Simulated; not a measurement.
Values are calculated unless marked as measured or tabulated.
Problem. Coulomb parameter of the 5f shell of neutral berkelium in the model configuration [Rn] 5f8 6d1 7s2, as a second difference U = [E(n + 0.25) + E(n - 0.25) - 2 E(n)] / (0.25)^2 with all orbitals relaxed. "Bare": the charge of the atom changes with n. "Screened": the 6d shell takes up the change at fixed total charge, which measures U(5f,5f) + U(6d,6d) - 2 U(5f,6d). Code: a radial shooting solver on a logarithmic mesh with Libxc functionals. Model: Dirac Kohn-Sham, PBEsol, spin-unpolarised, spherical densities, finite nucleus; open shells are shared between the two j in proportion to 2j + 1; Fermi nuclear charge, rms radius 5.82 fm (estimated from 0.836 A^(1/3) + 0.57 fm). Estimate both.

Solution. U(bare) = 10.516 eV, U(screened by 6d) = 2.972 eV, against the Slater integral F0(5f,5f) = 20.635 eV with frozen orbitals. The step up makes a negative ion, whose loosely bound charge lowers the bare value.

Time and hardware: 5 timed runs behind this took 0.24 to 0.25 s of wall time each (median 0.24 s), on one thread (processor not recorded).
